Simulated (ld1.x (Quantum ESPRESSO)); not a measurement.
Scattering properties, PAW potential for chromium

```json
{"Element": "chromium", "Generator": "ld1.x (Quantum ESPRESSO) 7.5", "Type": "PAW", "Functional": "PBE", "Relativity": "scalar-relativistic", "Frozen core": "[Ne]", "Valence charge": "14", "Reference configuration": "3s2 3p6 3d5 4s1 4p0", "Partial waves": "3s (bound): rcut 1.20, rcutus 1.35 bohr; 4s (bound): rcut 1.20, rcutus 1.35 bohr; 3p (bound): rcut 1.80, rcutus 1.90 bohr; 4p (bound, empty): rcut 1.80, rcutus 1.90 bohr; 3d (bound): rcut 1.75, rcutus 1.90 bohr; 3d channel at 0.7 Ry: rcut 1.75, rcutus 1.90 bohr", "Local potential": "all-electron potential smoothed inside 1.75 bohr (lloc = -1)", "Core correction": "Bessel-smoothed model core inside 1.20 bohr", "Augmentation charge": "BESSEL, radius 1.30 bohr"}
```

The phase is arctan(r·u′/u) with u = r·R(r), unwrapped; energies in Ry, scanned from -7 to 5 Ry. A pole is an energy at which the radial function vanishes at the test radius. The pseudo phase is shifted by a multiple of π to meet the all-electron one at the reference energy, and phase errors are pseudo minus all-electron; the curves can meet again beyond the range given. Levels narrower than the energy grid can be missing from the lists of poles.

Question: For each channel, where are the poles, and over which energies does the pseudopotential scatter like the atom?

Answer:

```
channel  radius (bohr)  reference energy (Ry)  poles, all-electron  poles, pseudo  unbroken range about the reference energy with phases within 0.05 rad  phase error 1 Ry above the reference energy (rad)
      s           2.05                  -0.29                -5.33          -5.33                                                        the whole range                                             -0.001
      p           2.05                  -0.07                -3.13          -3.14                                                              below 1.5                                             -0.009
      d           2.05                  -0.21                 0.37           0.37                                                              below 3.6                                             -0.000
```

Phases in the s channel:

```json
{"E (Ry)": "-7.00", "all-electron": "1.345", "pseudo": "1.345"}
{"E (Ry)": "-6.48", "all-electron": "1.319", "pseudo": "1.319"}
{"E (Ry)": "-5.96", "all-electron": "1.246", "pseudo": "1.246"}
{"E (Ry)": "-5.44", "all-electron": "-1.333", "pseudo": "-1.333"}
{"E (Ry)": "-4.92", "all-electron": "-1.726", "pseudo": "-1.726"}
{"E (Ry)": "-4.40", "all-electron": "-1.777", "pseudo": "-1.777"}
{"E (Ry)": "-3.88", "all-electron": "-1.808", "pseudo": "-1.808"}
{"E (Ry)": "-3.36", "all-electron": "-1.837", "pseudo": "-1.837"}
{"E (Ry)": "-2.84", "all-electron": "-1.869", "pseudo": "-1.869"}
{"E (Ry)": "-2.32", "all-electron": "-1.907", "pseudo": "-1.907"}
{"E (Ry)": "-1.80", "all-electron": "-1.958", "pseudo": "-1.958"}
{"E (Ry)": "-1.28", "all-electron": "-2.031", "pseudo": "-2.031"}
{"E (Ry)": "-0.76", "all-electron": "-2.142", "pseudo": "-2.142"}
{"E (Ry)": "-0.24", "all-electron": "-2.332", "pseudo": "-2.332"}
{"E (Ry)": "0.28", "all-electron": "-2.693", "pseudo": "-2.693"}
{"E (Ry)": "0.80", "all-electron": "-3.310", "pseudo": "-3.311"}
{"E (Ry)": "1.32", "all-electron": "-3.894", "pseudo": "-3.895"}
{"E (Ry)": "1.84", "all-electron": "-4.220", "pseudo": "-4.221"}
{"E (Ry)": "2.36", "all-electron": "-4.395", "pseudo": "-4.396"}
{"E (Ry)": "2.88", "all-electron": "-4.499", "pseudo": "-4.500"}
{"E (Ry)": "3.40", "all-electron": "-4.568", "pseudo": "-4.569"}
{"E (Ry)": "3.92", "all-electron": "-4.618", "pseudo": "-4.619"}
{"E (Ry)": "4.44", "all-electron": "-4.656", "pseudo": "-4.658"}
{"E (Ry)": "4.96", "all-electron": "-4.688", "pseudo": "-4.689"}
```

Timing: the run behind this took 3.7 s of wall time on one thread (processor not recorded).
